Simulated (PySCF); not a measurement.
The PySCF input:
```python
from pyscf import gto, scf, dft

mol = gto.M(
    atom='''
Si   -0.00000000    0.00000000   -0.00000000
H     0.85687118    0.83207387    0.84090169
H    -0.85685565   -0.82713035    0.84578045
H    -0.82961346    0.85438800   -0.84584481
H     0.82959793   -0.85933152   -0.84083733
''',
    basis='sto-3g',
    verbose=4,
)

mf = dft.RKS(mol)
mf.xc = 'pbe'
mf.kernel()
```

Task: Estimate the dipole moment that PySCF with PBE/STO-3G returns for this input.

Result: 0.00 D

Task: What is the computed Mulliken (on the basis functions themselves) charges in atom order (PBE/STO-3G)?

Result: Si1 0.44, H2 -0.11, H3 -0.11, H4 -0.11, H5 -0.11

Task: Estimate the total energy that PBE/STO-3G returns for this input.

Result: -288.3423 Eh
